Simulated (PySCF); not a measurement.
# Finite-field polarisability of O²⁺ (oxygen, charge +2)

[He] 2s2 2p2, high-spin 3P determinant. Calculation: PySCF 2.14, in dyall-acv3z; scalar relativity by spin-free X2C-1e. Frozen: 1s2. Energy changes in a uniform field (μhartree):

```csv
axis,F (au),HF,MP2,CCSD,CCSD(T)
x,0.01,-95.690,-87.487,-87.239,-87.242
x,0.02,-382.738,-349.990,-348.968,-348.980
y,0.011,-105.179,-99.915,-98.426,-98.391
y,0.022,-420.699,-399.667,-393.705,-393.563
```

By symmetry the remaining axis equals y.

(1) Derive α along x at CCSD(T) from the two fields.

(2) And the mean polarisability at each level?

Answers

(1) With ΔE = −αF²/2 − γF⁴/24, α = −(16 ΔE(F) − ΔE(2F))/(6F²) = 1.745 bohr³.

(2) The components xx, yy, zz at CCSD(T) are 1.745, 1.626, 1.626, the third axis being equal by symmetry to one of the two computed. Means: HF 1.797, MP2 1.684, CCSD 1.666, CCSD(T) 1.666 bohr³.
